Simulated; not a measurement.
Results of a calculation; reference values are marked as such.
Species: Ho2+. Configuration: [Xe] 4f11. Code: a radial shooting solver on a logarithmic mesh with Libxc functionals. Model: Dirac Kohn-Sham, PW91, spin-unpolarised, spherical densities, point nucleus; open shells are shared between the two j in proportion to 2j + 1.

Spin-orbit splittings of the eigenvalues, e(l+1/2) - e(l-1/2), with zeta = 2 splitting/(2l+1) and mean radii in bohr:

shell  occ.  splitting (eV)  zeta (eV)  <r> j=l-1/2  <r> j=l+1/2
2p        6           857.3      571.5      0.07289      0.08006
3p        6           179.1      119.4       0.2191       0.2326
3d       10           39.12      15.65       0.2053       0.2095
4p        6           40.17      26.78       0.5285       0.5596
4d       10           7.284      2.914       0.5902       0.6013
4f       11          0.9809     0.2803       0.8330       0.8517
5p        6           5.060      3.373        1.438        1.543
5d        0          0.3376     0.1351        2.437        2.494

Timing: the calculation behind this took 0.27 s of wall time on one thread (processor not recorded).
